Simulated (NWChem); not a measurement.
```
                    SMILES           formula  geometry optimised at
-  -----------------------  ----------------  ---------------------
A  [O]=[W](=[O])([SH])[Cl]           WHSO2Cl          PBE0/def2-SVP
B                  ClC1CC1            C3H5Cl          PBE0/def2-SVP
C            C[O][Sn][NH2]  CH5NOSn, singlet    PBE-D3(BJ)/def2-SVP
D   [Cl][Ge]([Cl])([F])[F]           GeCl2F2          PBE0/def2-SVP
```

Task: Rank by dipole moment, lowest first, as NWChem gives it at B3LYP/def2-SVP; def2 core potentials past Kr. Flexible species stand in one conformer each, which need not be the lowest.

Result: D (1.22 D), B (1.68 D), C (2.19 D), A (2.62 D)
